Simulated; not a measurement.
The numbers below are computed, except where a source is named.
All-electron atom: Sm4+ in [Xe] 4f4. Code: a radial shooting solver on a logarithmic mesh with Libxc functionals. Model: Dirac Kohn-Sham, PBE, spin-unpolarised, spherical densities, finite nucleus; open shells fill j = l - 1/2 first; Fermi nuclear charge, rms radius 5.0819 fm.

Unscreened Slater integrals over Kohn-Sham orbitals (hartree). Large and small components are both included. Empty in this configuration: 4f7/2.

| integral | value |
|---|---|
| F0(4f5/2,4f5/2) | 1.0931 |
| F2(4f5/2,4f5/2) | 0.52275 |
| F4(4f5/2,4f5/2) | 0.32856 |
| F0(4f5/2,5p3/2) | 0.69699 |
| F2(4f5/2,5p3/2) | 0.24354 |
| G2(4f5/2,5p3/2) | 0.12028 |
| G4(4f5/2,5p3/2) | 0.095152 |
| F0(4f5/2,5p1/2) | 0.72433 |
| G2(4f5/2,5p1/2) | 0.13730 |
| F0(4f5/2,5s1/2) | 0.77734 |
| G3(4f5/2,5s1/2) | 0.14495 |
| F0(4f5/2,4f7/2) | 1.0882 |
| F2(4f5/2,4f7/2) | 0.52035 |
| F4(4f5/2,4f7/2) | 0.32704 |
| G2(4f5/2,4f7/2) | 0.51931 |
| G4(4f5/2,4f7/2) | 0.32641 |
| G6(4f5/2,4f7/2) | 0.23498 |
| F0(5p3/2,5p3/2) | 0.58197 |
| F2(5p3/2,5p3/2) | 0.31630 |
| F0(5p3/2,5p1/2) | 0.59535 |
| G2(5p3/2,5p1/2) | 0.32074 |
| F0(5p3/2,5s1/2) | 0.61960 |
| G1(5p3/2,5s1/2) | 0.41376 |
| F0(5p3/2,4f7/2) | 0.69580 |
| F2(5p3/2,4f7/2) | 0.24489 |
| G2(5p3/2,4f7/2) | 0.12230 |
| G4(5p3/2,4f7/2) | 0.096507 |
| F0(5p1/2,5p1/2) | 0.61010 |
| F0(5p1/2,5s1/2) | 0.63691 |
| G1(5p1/2,5s1/2) | 0.43913 |
| F0(5p1/2,4f7/2) | 0.72300 |
| G4(5p1/2,4f7/2) | 0.10854 |
| F0(5s1/2,5s1/2) | 0.66863 |
| F0(5s1/2,4f7/2) | 0.77573 |
| G3(5s1/2,4f7/2) | 0.14675 |
| F0(4f7/2,4f7/2) | 1.0834 |
| F2(4f7/2,4f7/2) | 0.51802 |
| F4(4f7/2,4f7/2) | 0.32555 |
| F6(4f7/2,4f7/2) | 0.23436 |

Time and hardware: the run behind this needed 0.13 s of wall time on one thread (processor not recorded).
